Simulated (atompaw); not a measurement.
**Pseudopotential generation for thorium: PAW (atompaw), PBE, scalar-relativistic.**

thorium (Th), PAW, made with atompaw 4.2.0.5 (PBE, scalar-relativistic). Core [Xe] 4f14 5d10, reference 5f0 6s2 6p6 6d2 7s1.5 7p0 (charge +0.5). Waves: 6s (bound): rc 2.80 bohr; 7s (bound): rc 2.80 bohr; 6p (bound): rc 2.75 bohr; 7p (bound, empty): rc 2.50 bohr; 6d (bound): rc 3.00 bohr; 6d channel at -0.1 Ry: rc 3.00 bohr; 5f (bound, empty): rc 3.00 bohr; 5f channel at 1.65 Ry: rc 1.50 bohr. Local part: troulliermartins scheme with l = 4 at 0 Ry, radius 2.45 bohr. Core correction: smooth core density matched at 2.90 bohr. Augmentation charge: sinc compensation charge, radius 2.20 bohr; PAW radius 3.00 bohr; waves and projectors: custom polynom2 7 10 vanderbiltortho.

All-electron outer shells of the reference configuration (PBE, scalar-relativistic, ld1.x):

| shell | level (eV) | outermost node (bohr) | outermost maximum (bohr) |
| --- | --- | --- | --- |
| 5p | -193.46 | 0.42 | 0.73 |
| 5d | -93.78 | 0.44 | 0.83 |
| 6s | -48.77 | 0.81 | 1.42 |
| 6p | -26.21 | 0.93 | 1.67 |
| 7s | -6.87 | 1.82 | 3.45 |
| 5f | -6.67 | 0.46 | 1.15 |
| 6d | -5.77 | 1.12 | 2.40 |
| 7p | -3.29 | 2.26 | 4.65 |

Results:

```json
{
 "Cutoffs needed": "25 Ry and 55 Ry (the cutoffs (Ry, on a coarse ladder) from which the occupation-weighted sum of valence levels, in a spherical-Bessel basis at the reference potential, stays within 10 and 1 mRy of its value at 400 Ry)",
 "Ghost test": "ghost states, extra bound levels that the all-electron valence spectrum of the same l lacks: p at -68.3 eV, s at -18.6 eV; a true bound ghost makes a file unfit for plane-wave use (spherical-Bessel basis up to 400 Ry, 20 bohr box)",
 "Lowest eigenvalue of the overlap operator": "0.69 (s channel)",
 "Overlap eigenvalues printed by atompaw (projector basis)": "0.476, 1.69, 1.98, 46.7, 993, 3.27e+03, 1.21e+04, 3.8e+04",
 "Share of each valence orbital outside the PAW sphere": "6s 1 %, 7s 77 %, 6p 5 %, 7p 93 %, 6d 43 %, 5f 5 %"
}
```

Generation and tests took about 11 s on one core of a shared server CPU.
